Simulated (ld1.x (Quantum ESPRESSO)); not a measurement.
Pseudopotential generation for Sc: TM, LDA (PZ), fully relativistic.

ld1.x (Quantum ESPRESSO) 7.5 was run on this input:

```
&input
   title='Sc', zed=21., rel=2, dft='PZ', iswitch=3,
   config='[Ar] 3d1 4s2 4p0', rel_dist='average',
   nld=5, rlderiv=2.00, eminld=-4.0, emaxld=5.0, deld=0.02
 /
 &inputp
   pseudotype=2, tm=.true., lloc=1,
   nlcc=.false.,
   file_pseudopw='Sc.UPF', file_wfcaegen='ae.wfc', file_wfcncgen='nc.wfc', file_beta='beta', file_chi='chi'
 /
3
4S  1  0   2.00   0.00  1.30  1.30  0.0
3D  3  2   1.00   0.00  1.85  1.85  0.0
3P  2  1   6.00   0.00  1.35  1.35  0.0
 &test
   configts(1)='3p6 3d1 4s2 4p0'
 /
```

Command:

```bash
ld1.x < Sc.in > Sc.out
```

Resulting log (shortened: banner, matrices, multipoles, cross overlaps and the repeated all-electron block are left out):

```
[... start of the log left out ...]
     Fully relativistic calculation: |psi|^2

     Wfc 4S LC norm =  0.99997925 SC norm =  0.00001848 missing  0.00000227

     Wfc 3D LC norm =  0.99992253 SC norm =  0.00007725 missing  0.00000022

     Wfc 3D LC norm =  0.99992293 SC norm =  0.00006984 missing  0.00000723

      Wfc   4S  rcut= 1.291  Using Troullier-Martins method

      Wfc   3D  rcut= 1.832  Using Troullier-Martins method

      Wfc   3D  rcut= 1.832  Using Troullier-Martins method

       Warning: n=1, l=0 expected 0 nodes, found 3
       Setting wfc to zero for this iteration
       (This warning will only be printed once per wavefunction)

     ------------------- End of pseudopotential generation -------------------

     Computing logarithmic derivative in   2.01224

       Warning: n=2, l=1 expected 0 nodes, found 1
       Setting wfc to zero for this iteration
       (This warning will only be printed once per wavefunction)

       Warning: n=3, l=2 expected 0 nodes, found 1
       Setting wfc to zero for this iteration
       (This warning will only be printed once per wavefunction)

 %%%%%%%%%%%%%%%%%%%%%%%%%%%%%%%%%%%%%%%%%%%%%%%%%%%%%%%%%%%%%%%%%%%%%%%%%%%%%%
     Error in routine run_pseudo (1):
     Errors in PS-KS equation
 %%%%%%%%%%%%%%%%%%%%%%%%%%%%%%%%%%%%%%%%%%%%%%%%%%%%%%%%%%%%%%%%%%%%%%%%%%%%%%

     stopping ...
```

The run stopped because the pseudo-atom solver did not find the valence states with the expected number of nodes, which is the usual sign of a ghost state.

The run took about 0.9 s on one core of a shared server CPU.
